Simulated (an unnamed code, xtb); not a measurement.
Two structures of C2H3BeNaO

We compare I, a singlet given by its coordinates, with II, `C=C[O][Be][Na]`, a singlet. Both are isolated molecules in the gas phase, relaxed with r2SCAN-D4/def2-SVP; the shapes shown needn't be the lowest conformers.

I (Å):

```xyz
8

C    -0.2165    1.3916   -1.6289
C    -0.5289    1.3585   -2.9517
Be    0.0774    1.4109    0.0304
Na    0.1820    3.7321   -2.3993
O     0.8761    2.1117   -1.1578
H     0.0512    1.3426    1.3769
H     0.2086    1.6641   -3.7226
H    -1.3967    0.7991   -3.3103
```

Close contacts (Å): C1–C2 1.36, C1–Be3 1.69, C1–Na4 2.50, C1–O5 1.39, C2–Na4 2.54, Be3–O5 1.59, Na4–O5 2.16, C2–H7 1.11, C2–H8 1.09, Be3–H6 1.35.

II (Å):

```xyz
8

C    -1.1986    2.0644   -0.4792
C     0.0455    2.1206   -0.9785
Be    0.8566    1.1461   -3.4404
Na    1.6726    0.2349   -5.7745
O     0.4142    1.6460   -2.1640
H    -2.0153    1.6054   -1.0429
H    -1.4039    2.4833    0.5076
H     0.8628    2.5848   -0.4041
```

Estimate E(II) − E(I) at the level CCSD(T)/def2-TZVP.

Too close to call at this level: CCSD(T)/def2-TZVP gives E(II) − E(I) = +0.94 kcal/mol.

The same difference at several levels:

| level | geometry | E(II) − E(I) (kcal/mol) | departure from the last row (kcal/mol) | job, with rough time for the two |
| --- | --- | --- | --- | --- |
| r2SCAN-D4/def2-SVP | r2SCAN-D4/def2-SVP | +5.35 | +4.40 | optimisation, 43 s |
| HF/def2-TZVP | r2SCAN-D4/def2-SVP | −5.68 | −6.63 | part of the CCSD(T) run |
| MP2/def2-TZVP | r2SCAN-D4/def2-SVP | +4.59 | +3.65 | part of the CCSD(T) run |
| CCSD(T)/def2-TZVP | r2SCAN-D4/def2-SVP | +0.94 |  | single point, 1.8 min |

The largest departure from CCSD(T)/def2-TZVP is that of HF/def2-TZVP, 6.63 kcal/mol. Levels run at GFN2-xTB geometries aren't shown.

With harmonic frequencies from r2SCAN-D4/def2-SVP (ideal gas, rigid rotor, one conformer each, 298.15 K, 1 atm): on the last row, ΔE + ΔZPE = +3.96 kcal/mol. A mode under 50 cm⁻¹ makes harmonic enthalpies and free energies unreliable, so none is given.

The correlated steps freeze 4 core orbitals; the last core shell of Be and Na is correlated, in a basis made for valence electrons. Run with the unnamed code; the last row on 2 threads of Arm Neoverse V1 on a shared host.
